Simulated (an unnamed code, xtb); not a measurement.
# Ranking isomers of C4H4F4

9 gas-phase structures of C4H4F4, from a drawn sample of its isomers (lower ones may exist). Each was relaxed with GFN2-xTB; where two conformers were screened, the lower at r2SCAN-D4/def2-SVP is listed:

A. `C/C(=C/F)C(F)(F)F`, a singlet
B. `F[C@@H]1C[C@H]1C(F)(F)F`, a singlet
C. `C/C(F)=C\C(F)(F)F`, a singlet
D. `F[C@@H]1CC(F)(F)[C@H]1F`, a singlet
E. `C/C(F)=C(/F)C(F)F`, a singlet
F. `F/C=C\[C@H](F)C(F)F`, a singlet
G. `C=C[C@H](F)C(F)(F)F`, a singlet
H. `F/C=C(/CF)C(F)F`, a singlet
I. `C/C=C(/F)C(F)(F)F`, a singlet

Which do you expect lowest at r2SCAN-D4/def2-SVP, and how would the others follow?

Calculated order at r2SCAN-D4/def2-SVP: C (0.0), A (4.4), I (7.5), B (8.2), G (8.7), D (19.7), E (21.0), H (22.4), F (22.6) kcal/mol. Less than 1 kcal/mol parts I and B; B and G; H and F, so the order within those pairs means little.

Energies above the lowest of each column, in kcal/mol; the last columns are at B3LYP-D3(BJ)/def2-SVP geometries and were run for some of them only (a dash: not run or not comparable):

| structure | GFN2-xTB | HF/STO-3G | r2SCAN-D4/def2-SVP | B3LYP-D3(BJ)/def2-SVP | CCSD(T)/def2-SVP + ΔMP2/def2-TZVPP |
| --- | --- | --- | --- | --- | --- |
| C | 0.0 | 9.0 | 0.0 | 0.0 | 0.0 |
| A | 4.3 | 11.0 | 4.4 | 4.3 | 4.3 |
| I | 7.2 | 12.9 | 7.5 | 7.1 | 7.4 |
| B | 1.6 | 11.3 | 8.2 | 10.3 | 9.6 |
| G | 12.8 | 20.8 | 8.7 | 7.4 | 4.7 |
| D | 1.4 | 0.0 | 19.7 | 17.8 | – |
| E | 10.4 | 21.5 | 21.0 | – | – |
| H | 10.2 | 27.3 | 22.4 | – | – |
| F | 14.0 | 28.8 | 22.6 | – | – |

CCSD(T)/def2-SVP + ΔMP2/def2-TZVPP puts C lowest of those it was run on; HF/STO-3G picks D. CCSD(T)/def2-SVP + ΔMP2/def2-TZVPP orders those it was run on as C (0.0), A (4.3), G (4.7), I (7.4), B (9.6) kcal/mol. Less than 1 kcal/mol parts A and G, so the order within that pair means little. Flexible structures stand in one conformer each, not always the lowest. Frequencies (GFN2-xTB) were run for A, B, C, G, I alone. ΔMP2 is the change of the MP2 energy from the smaller to the larger basis.

Over these structures GFN2-xTB departs from r2SCAN-D4/def2-SVP by 6.0 kcal/mol on average once a common shift is removed. The r2SCAN-D4/def2-SVP energy: about 1.8 s on a shared host (unnamed code).

Hardware for the timed runs behind this: 4 threads of Arm Neoverse V1. The machines were shared with other jobs. The unnamed code was a development build.
